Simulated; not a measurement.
Valence configurations of Rf IV (all share [Rn]). Calculated with a radial shooting solver on a logarithmic mesh with Libxc functionals: scalar-relativistic Kohn-Sham, PBEsol, spin-unpolarised, spherical densities, point nucleus. Energies are relative to 5f14 7s1; eigenvalues in eV.

valence               E (eV)    e(5f)    e(6d)    e(7p)    e(7s)
5f14 7s1               0.000  -45.943        -        -  -28.036
5f14 6d0.5 7s0.5       0.617  -44.924  -26.189        -  -27.505
5f14 7s0.5 7p0.5       4.435  -46.865        -  -19.712  -28.587
5f14 7p1               8.866  -47.781        -  -20.247        -
5f13.5 7s1.5           9.682  -49.827        -        -  -29.136
5f13 7s2              20.786  -53.782        -        -  -30.189
5f13 6d1 7s1          21.061  -51.616  -28.676        -  -29.138
5f13 7s1.5 7p0.5      25.595  -54.690        -  -21.080  -30.721
5f13 7s1 7p1          30.422  -55.587        -  -21.553  -31.226
5f12 6d2 7s0.5 7p0.5  50.945  -58.251  -31.088  -20.888  -30.656

NIST lists [Rn] 5f14 7s1 as the ground configuration; this level of theory agrees among the configurations tried. The energies are those of spherical spin-averaged densities, not of single terms.

Run times: 10 timed runs behind this took 0.26 to 0.3 s of wall time each (median 0.28 s), on one thread (processor not recorded).
